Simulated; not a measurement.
Values are calculated unless marked as measured or tabulated.
Code: a radial shooting solver on a logarithmic mesh with Libxc functionals. Model: scalar-relativistic Kohn-Sham, LDA (Slater exchange, Perdew-Wang correlation), spin-polarised, spherical densities, finite nucleus; open shells are filled with parallel spins first (spin-orbit coupling, left out, can overturn this in heavy ions); Fermi nuclear charge, rms radius of each element as measured or else 0.836 A^(1/3) + 0.57 fm. Response by self-consistent Sternheimer equations with the Hartree and adiabatic LDA kernel, the relativistic mass of each level held fixed and spin-orbit coupling left out. For heavy and open-shell atoms this level of theory can miss by tens of per cent. Rank Hg, Cm, Rn+, Sm3+, Tl2+, Cs3+ (NIST ground configurations) by static dipole polarisability, largest first.

Answer. Cm 127.2, Hg 33.77, Rn+ 22.45, Tl2+ 11.73, Cs3+ 8.831, Sm3+ 6.352 bohr^3.

Cost: 6 timed runs behind this needed 1.5 to 2.8 s of wall time each (median 2.1 s), on one thread (processor not recorded).
